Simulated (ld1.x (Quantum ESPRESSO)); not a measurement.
carbon (C): excitation energies, all-electron against TM

```
Element                 : carbon
Generator               : ld1.x (Quantum ESPRESSO) 7.5
Type                    : norm-conserving Troullier–Martins (Kleinman–Bylander form)
Functional              : revPBE
Relativity              : non-relativistic
Frozen core             : [He]
Valence charge          : 4
Reference configuration : 2s2 2p2
Partial waves           : 2s (bound): rc 1.05 bohr; 2p (bound): rc 2.55 bohr
Local potential         : all-electron potential smoothed inside 1.05 bohr (lloc = -2)
Core correction         : a·sin(br)/r model core, default radius (core density twice the valence density)
```

Energies are relative to the spin-unpolarised reference configuration 2s2 2p2; without spin polarisation the order of configurations can differ from experiment.

```tsv
valence configuration	charge	ΔE all-electron (eV)	error AE − PS (meV)
2s2 2p1	+1	10.812	+67
2s2 2p0	+2	34.892	+621
2s1 2p0	+3	83.082	+1243
2s1 2p2	+1	19.641	-81
2s0 2p4	0	17.089	-83
2s1 2p3	0	8.539	-21
2s2 2p2.3	-0.3	-1.145	+0.8
```

Levels in the configuration 2s1 2p3:

| level | all-electron (eV) | pseudo (eV) |
| --- | --- | --- |
| 2s | -14.224 | -14.316 |
| 2p | -5.678 | -5.728 |

Run time: the calculation behind this took 0.97 s on one thread (processor not recorded).
